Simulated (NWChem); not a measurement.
```csv
,SMILES,formula,geometry optimised at
A,[GeH][CH3],"CH4Ge, singlet",PBE-D3(BJ)/def2-SVP
B,OB(N)O,BNH4O2,B3LYP/6-31G* (spherical d)
C,[F][Cd][F],CdF2,PBE0/def2-SVP
D,[PbH][I],"PbHI, singlet",PBE-D3(BJ)/def2-SVP
```

Task: Rank by dipole moment, lowest first, as NWChem gives it at HCTH/407/def2-TZVP; def2 core potentials past Kr. Flexible species stand in one conformer each, which need not be the lowest.

Result: C (0.00 D), A (0.66 D), B (1.14 D), D (3.46 D)
